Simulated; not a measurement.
The uranium ion U3+, 89 electrons, occupied as [Xe] 4f14 5d10 5f3.5 6s1.5 6p6 (fractional occupations, a model configuration).

Method: Dirac Kohn-Sham, PBE, spin-unpolarised, spherical densities, finite nucleus; open shells fill j = l - 1/2 first; Fermi nuclear charge, rms radius 5.8571 fm; computed with a radial shooting solver on a logarithmic mesh with Libxc functionals.

Energy parts (eV):
total: -763626.25
kinetic: 933699.96
electron-nucleus: -1967300.12
Hartree: 282976.19
exchange-correlation: -13002.28

Orbitals (lengths in bohr, moments of r in powers of bohr):
\begin{tabular}{lrrr}
orbital & occ. & eigenvalue (eV) & <r^2> \\ \hline
1s1/2 & 2 & -115667.9 & 0.0002621 \\
2s1/2 & 2 & -21622.12 & 0.003861 \\
2p1/2 & 2 & -20873.02 & 0.002657 \\
2p3/2 & 4 & -17046.28 & 0.003822 \\
3s1/2 & 2 & -5474.324 & 0.02497 \\
3p1/2 & 2 & -5128.588 & 0.02241 \\
3p3/2 & 4 & -4246.948 & 0.02853 \\
3d3/2 & 4 & -3690.931 & 0.02141 \\
3d5/2 & 6 & -3511.980 & 0.02304 \\
4s1/2 & 2 & -1410.895 & 0.1158 \\
4p1/2 & 2 & -1254.114 & 0.1155 \\
4p3/2 & 4 & -1024.299 & 0.1430 \\
4d3/2 & 4 & -772.3271 & 0.1425 \\
4d5/2 & 6 & -730.0404 & 0.1513 \\
4f5/2 & 6 & -398.9689 & 0.1453 \\
4f7/2 & 8 & -387.9552 & 0.1496 \\
5s1/2 & 2 & -330.0934 & 0.4994 \\
5p1/2 & 2 & -269.1394 & 0.5429 \\
5p3/2 & 4 & -214.9016 & 0.6733 \\
5d3/2 & 4 & -125.2774 & 0.8583 \\
5d5/2 & 6 & -117.2472 & 0.9151 \\
5f5/2 & 3.5 & -25.7541 & 2.411 \\
5f7/2 & 0 & -24.8933 & 2.534 \\
6s1/2 & 1.5 & -69.8689 & 2.417 \\
6p1/2 & 2 & -52.1755 & 2.996 \\
6p3/2 & 4 & -43.0848 & 3.826 \\
6d3/2 & 0 & -22.7019 & 7.132 \\
6d5/2 & 0 & -21.8848 & 7.608 \\
7s1/2 & 0 & -21.7846 & 12.00 \\
\end{tabular}

The highest occupied level is 5f5/2 at -25.754 eV. Summed over all electrons, <r^2> = 52.10 bohr^2, which gives a Langevin (diamagnetic) susceptibility term of -41.3 x 10^-6 cm^3/mol.

Timing: the calculation behind this needed 0.27 s on one thread (processor not recorded).
